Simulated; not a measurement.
Calculated with an electronic-structure code (gas phase, PBE0-D4/def2-TZVP geometries, no zero-point term in ΔE). CCSD(T)/CBS adds triple-zeta CCSD(T) − MP2 to the extrapolated MP2 energy (def2 sets, frozen cores). DFT in def2-TZVPP. B3LYP here is the variant with VWN-RPA as its local correlation; programs differ in this. For Ti outer-core shells are correlated without core-valence functions, which leaves a few kJ/mol of doubt a bond. Scalar relativity is left out up to krypton. One conformer a species, not always the lowest.

Reaction (cleavage of the Si–Zn bond): `C[SiH2][Zn][NH2]` + `[SH][Ti]([Cl])([Cl])[Cl]` → `C[SiH2][S][Ti]([Cl])([Cl])[Cl]` + `[NH2][ZnH]`

(1) Is it downhill or uphill in electronic energy at CCSD(T)/CBS, and by how much? (Best estimate.)

(2) What do these levels give: BLYP-D4, r2SCAN-D4, B3LYP-D4, BHLYP, CCSD(T)/def2-SVP, HF/CBS(def2)? (Best estimate.)

Largest T1 diagnostic among the species: 0.026, so the coupled-cluster value is less sure than usual.

Results:

(1) The calculation gave: Downhill: ΔE = -63.7 kJ/mol.

(2) The program gave: BLYP-D4 -58.5, r2SCAN-D4 -59.8, B3LYP-D4 -60.7, BHLYP -49.5, CCSD(T)/def2-SVP -60.8, HF/CBS(def2) -52.3 kJ/mol.

The D4 term adds −18.5 kJ/mol with B3LYP and −10.5 kJ/mol with PBE0; it sums over pairs of atoms, weighted by their polarisabilities, and B3LYP, whose exchange is more repulsive, gets the larger term. From PBE to PBE0 (25 % exact exchange), in def2-TZVPP and without D4, ΔE moves by −5.0 kJ/mol. In def2-TZVPP, CCSD(T) changes the Hartree–Fock value by −11.1 kJ/mol (the triples alone add −4.7 kJ/mol) and MP2 changes it by −23.7 kJ/mol.

Wall times of runs on species here (5 to 12 atoms): BLYP-D4/def2-TZVPP single point (4 runs), 1 to 6 s each on 2 to 4 threads, plus one NVIDIA H100 GPU for one of the runs; PBE0-D4/def2-TZVP vibrational analysis (4 runs), 24 s to 4.9 min each on 2 to 4 threads, plus one NVIDIA H100 GPU for one of the runs. The processor was Intel Xeon at 2.5 GHz (where recorded). Some hosts and some GPUs were shared, so the times are rough. The program was a development build.
